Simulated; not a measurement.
Calculated with an electronic-structure code (gas phase, PBE0-D4/def2-TZVP geometries, no zero-point term in ΔE). CCSD(T)/CBS is the MP2 limit (def2-TZVPP, def2-QZVPP) plus CCSD(T) − MP2 in def2-TZVPP, frozen cores. This one scheme is used for every species. DFT in def2-TZVPP. B3LYP here is the variant with VWN-RPA as its local correlation; programs differ in this. Each species was taken in one conformer, which may not be the lowest.

Consider the ligand exchange at the Si–C bond: `[SiH3]C1O[SiH2]O1` + `NBF` → `FBN[SiH3]` + `C1O[SiH2]O1`.

```
             level  ΔE (kJ/mol)  difference from CCSD(T)/CBS
            PBE-D4        -52.6                         13.2
         r2SCAN-D4        -62.5                          3.3
           PBE0-D4        -59.7                          6.1
          B3LYP-D4        -60.9                          4.9
           ωB97X-V        -64.3                          1.5
           ωB97M-V        -63.6                          2.2
            B2PLYP        -66.7                         -0.9
               PBE        -54.8                         11.0
            r2SCAN        -63.2                          2.6
              PBE0        -61.8                          4.0
             B3LYP        -64.5                          1.3
     HF/def2-TZVPP        -82.6                        -16.8
    MP2/def2-TZVPP        -69.3                         -3.5
SCS-MP2/def2-TZVPP        -71.2                         -5.4
   CCSD/def2-TZVPP        -69.2                         -3.4
CCSD(T)/def2-TZVPP        -66.5                         -0.7
     HF/def2-QZVPP        -83.6                        -17.8
    MP2/def2-QZVPP        -69.2                         -3.4
SCS-MP2/def2-QZVPP        -71.1                         -5.3
      HF/CBS(def2)        -83.7                        -17.9
     MP2/CBS(def2)        -68.6                         -2.8
    CCSD/CBS(def2)        -68.5                         -2.7
       CCSD(T)/CBS        -65.8                            0
```

Largest T1 diagnostic among the species: 0.013.

The D4 term adds +3.6 kJ/mol with B3LYP and +2.1 kJ/mol with PBE0; it sums over pairs of atoms, weighted by their polarisabilities, and B3LYP, whose exchange is more repulsive, gets the larger term. In def2-TZVPP, CCSD(T) changes the Hartree–Fock value by +16.1 kJ/mol (the triples alone add +2.7 kJ/mol) and MP2 changes it by +13.3 kJ/mol.

CCSD(T)/CBS has its own doubt, a few kJ/mol and more with outer-core shells, so smaller differences from it don't rank the levels.

Wall-clock times of runs on species here (6 to 11 atoms): PBE-D4/def2-TZVPP single point (4 runs), 0.45 to 2.1 s each on 2 to 4 threads; B3LYP-D4/def2-TZVPP single point (4 runs), 0.6 to 4.1 s each on 2 to 4 threads; B97M-V/def2-TZVPP single point (3 runs), 1.1 to 8.5 s each on 2 threads; MP2/def2-QZVPP single point (3 runs), 12 to 19 s each on 2 to 4 threads; CCSD(T)/def2-TZVPP single point (4 runs), 3.1 s to 2.1 min each on 2 to 4 threads; CCSD(T)/def2-QZVPP single point, 2.8 min on 2 threads. They ran on Arm Neoverse V2 or Intel Xeon 6975P-C (where recorded). Some hosts were shared, and the program was a development build.
